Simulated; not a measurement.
Reactions of C₂H₆GeO₂, SMILES `[GeH3][O]C1CO1`.

Gas-phase electronic energies from the program, PBE0-D4/def2-TZVP geometries. CCSD(T)/CBS is the MP2 limit (def2-TZVPP, def2-QZVPP) plus CCSD(T) − MP2 in def2-TZVPP, frozen cores. This one scheme is used for every species, atoms too. Double bonds are as drawn, so ΔE can hold a change between cis and trans. No spin–orbit coupling; open shells (•) take unrestricted orbitals. Spin–orbit coupling would lower the free atoms: a little for C, O; clearly for Ge. Bonds to Ge are less sure, by a few kJ/mol each and by 10 to 20 or more in all where they break to atoms, as the def2 sets lack core-valence functions. Scalar relativity is left out up to krypton. One conformer a species, not always the lowest.

```
                                                              reaction  CCSD(T)/CBS(def2) (kcal/mol)
          `[GeH3][O]C1CO1` + `[SiH3]S` → `[SiH3]SC1CO1` + `[OH][GeH3]`                             ?
                                `[GeH3][O]C1CO1` → `[CH3][GeH2][O]C=O`                         -52.3
                                `[GeH3][O]C1CO1` → `O=C(O)[CH2][GeH3]`                         -38.9
                              `[GeH3][O]C1CO1` → `[CH3][GeH2][C](=O)O`                             ?
`[GeH3][O]C1CO1` + `F/C=C/[SiH3]` → `F/C=[CH]/[GeH3]` + `[SiH3]OC1CO1`                         -13.6
                       `[GeH3][O]C1CO1` → `[OH][Ge]1([OH])[CH2][CH2]1`                         -34.7
                    `[GeH3][O]C1CO1` + `BO` → `BOC1CO1` + `[OH][GeH3]`                           1.8
                           `[GeH3][O]C1CO1` → 2 C• + Ge• + 6 H• + 2 O•                         945.4
```

(1) Fill in the missing values. (Best estimate.)

Largest T1 diagnostic: 0.014, for `[CH3][GeH2][O]C=O`.

## Answers

(1) The program gave: `[GeH3][O]C1CO1` + `[SiH3]S` → `[SiH3]SC1CO1` + `[OH][GeH3]`: -3.1 kcal/mol; `[GeH3][O]C1CO1` → `[CH3][GeH2][C](=O)O`: -37.8 kcal/mol.

Wall times of runs on species here (5 to 11 atoms): PBE0-D4/def2-TZVPP single point (13 runs), 0.4 to 4 s each; MP2/def2-QZVPP single point (11 runs), 5.5 to 35 s each; PBE0-D4/def2-TZVP relaxation (13 runs), 2.2 to 73 s each; CCSD(T)/def2-QZVPP single point (2 runs), 29 to 37 s each; PBE0-D4/def2-TZVP vibrational analysis (6 runs), 11 s to 3.5 min each; CCSD(T)/def2-TZVPP single point (13 runs), 2.5 s to 5.6 min each. They ran on 2 to 4 threads of various AMD EPYC, Arm Neoverse and Intel Xeon processors (where recorded). Some hosts were shared with other jobs. The program was a development build.
